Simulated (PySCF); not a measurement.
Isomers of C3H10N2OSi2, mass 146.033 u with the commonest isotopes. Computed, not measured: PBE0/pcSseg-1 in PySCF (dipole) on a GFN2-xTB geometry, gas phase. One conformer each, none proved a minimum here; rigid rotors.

Question: Order these by rotational constant B, smallest first.
A. `[CH3:1][Si@@H:2]1[NH:3][CH2:4][SiH2:5][N:6]1[CH:7]=[O:8]` with Si5–N6–C7–O8 0°, C1–Si2–N3–C4 -139°, Si2–N3–C4–Si5 23°, N3–C4–Si5–N6 -13°, C4–Si5–N6–C7 -179°
B. `[N:1]#[C:2][SiH2:3][CH2:4][CH2:5][NH:6][SiH2:7][OH:8]` with C2–Si3–C4–C5 41°, Si3–C4–C5–N6 41°, C4–C5–N6–Si7 -156°, C5–N6–Si7–O8 173°, N6–Si7–O8–H -61°
C. `[H]/[N:1]=[CH:2]\[CH2:3][C:4](=[O:5])[Si@@H:6]([NH2:7])[SiH3:8]` with N1–C2–C3–C4 -106°, C2–C3–C4–O5 -78°, C3–C4–Si6–N7 163°, C4–Si6–N7–H 16° and 162°
D. `[CH2:1]=[N:2][SiH2:3][Si@H:4]([N:5]=[CH2:6])[O:7][CH3:8]` with C1–N2–Si3–Si4 -116°, N2–Si3–Si4–N5 -118°, Si3–Si4–N5–C6 100°, Si3–Si4–O7–C8 166°

Answer: D (835.4 MHz), B (924.6 MHz), C (1140 MHz), A (1391 MHz).

Question: Order these by radius of gyration √(Σ m r²/M), smallest first.
A. `[CH3:1][Si@@H:2]1[NH:3][CH2:4][SiH2:5][N:6]1[CH:7]=[O:8]` with Si5–N6–C7–O8 0°, C1–Si2–N3–C4 -139°, Si2–N3–C4–Si5 23°, N3–C4–Si5–N6 -13°, C4–Si5–N6–C7 -179°
B. `[N:1]#[C:2][SiH2:3][CH2:4][CH2:5][NH:6][SiH2:7][OH:8]` with C2–Si3–C4–C5 41°, Si3–C4–C5–N6 41°, C4–C5–N6–Si7 -156°, C5–N6–Si7–O8 173°, N6–Si7–O8–H -61°
C. `[H]/[N:1]=[CH:2]\[CH2:3][C:4](=[O:5])[Si@@H:6]([NH2:7])[SiH3:8]` with N1–C2–C3–C4 -106°, C2–C3–C4–O5 -78°, C3–C4–Si6–N7 163°, C4–Si6–N7–H 16° and 162°
D. `[CH2:1]=[N:2][SiH2:3][Si@H:4]([N:5]=[CH2:6])[O:7][CH3:8]` with C1–N2–Si3–Si4 -116°, N2–Si3–Si4–N5 -118°, Si3–Si4–N5–C6 100°, Si3–Si4–O7–C8 166°

Answer: A (2.034 Å), C (2.216 Å), B (2.262 Å), D (2.348 Å).

Question: Order these by rotational constant C, smallest first.
A. `[CH3:1][Si@@H:2]1[NH:3][CH2:4][SiH2:5][N:6]1[CH:7]=[O:8]` with Si5–N6–C7–O8 0°, C1–Si2–N3–C4 -139°, Si2–N3–C4–Si5 23°, N3–C4–Si5–N6 -13°, C4–Si5–N6–C7 -179°
B. `[H]/[N:1]=[CH:2]\[CH2:3][C:4](=[O:5])[Si@@H:6]([NH2:7])[SiH3:8]` with N1–C2–C3–C4 -106°, C2–C3–C4–O5 -78°, C3–C4–Si6–N7 163°, C4–Si6–N7–H 16° and 162°
C. `[CH2:1]=[N:2][SiH2:3][Si@H:4]([N:5]=[CH2:6])[O:7][CH3:8]` with C1–N2–Si3–Si4 -116°, N2–Si3–Si4–N5 -118°, Si3–Si4–N5–C6 100°, Si3–Si4–O7–C8 166°

Answer: C (669.1 MHz), B (748.8 MHz), A (871.5 MHz).

| SMILES | point group | Ia (u·Å²) | Ib (u·Å²) | Ic (u·Å²) | κ | μa (D) | μb (D) | μc (D) |
| --- | --- | --- | --- | --- | --- | --- | --- | --- |
| C[Si@@H]1NC[SiH2]N1C=O | C1 | 265.26 | 363.33 | 579.91 | 0.01 | 4.04 | 1.18 | 0.26 |
| [H]/N=C\CC(=O)[Si@@H](N)[SiH3] | C1 | 316.16 | 443.23 | 674.95 | -0.08 | 1.35 | 0.10 | 1.62 |
| N#C[SiH2]CCN[SiH2]O | C1 | 269.75 | 546.61 | 678.25 | -0.68 | 1.75 | 3.65 | 1.51 |
| C=N[SiH2][Si@H](N=C)OC | C1 | 250.25 | 604.94 | 755.32 | -0.75 | 0.32 | 0.16 | 1.39 |

Run times: 4 timed runs behind this (PBE0/pcSseg-1 NMR shielding; inputs of 18 atoms) took 39 to 64 s of wall time each, on one thread of various Arm Neoverse processors. The hosts were shared with other jobs.
